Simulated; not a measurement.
All-electron atom: Ac36+ in [Kr] 4d10 5s2 5p5 (not the ground configuration). Method: scalar-relativistic Kohn-Sham, r2SCAN, spin-unpolarised, spherical densities, finite nucleus; meta-GGA in the generalised Kohn-Sham scheme; Fermi nuclear charge, rms radius 5.6697 fm; computed with a radial shooting solver on a logarithmic mesh with Libxc functionals.

Radial electron density D(r) = 4 pi r^2 rho(r):

```
   r/bohr * D(r) (the largest magnitude, 174, reaches the edge; | marks zero)
 0.002183 |               *
 0.002865 |                    *
 0.003761 |                          *
 0.004897 |                                *
 0.006428 |                                     *
 0.008437 |                                       *
  0.01107 |                                      *
  0.01454 |                                    *
  0.01908 |                                   *
  0.02484 |                                       *
  0.03261 |                                                *
   0.0428 |                                                      *
  0.05618 |                                                  *
  0.07375 |                                           *
  0.09603 |                                              *
    0.126 |                                                  *
   0.1654 |                                   *
   0.2172 |                      *
    0.285 |                         *
   0.3712 |                    *
   0.4872 |         *
   0.6395 |      *
   0.8394 | *
    1.102 *
    1.435 *
```

D(r) has 4 maxima, at r = 0.00914, 0.0442, 0.119, 0.297 bohr, and minima at 0.0180, 0.0780, 0.224 bohr, inside which lie 1.84, 10.90, 28.89 electrons.

Run time: the run behind this took 0.17 s on one thread (processor not recorded).
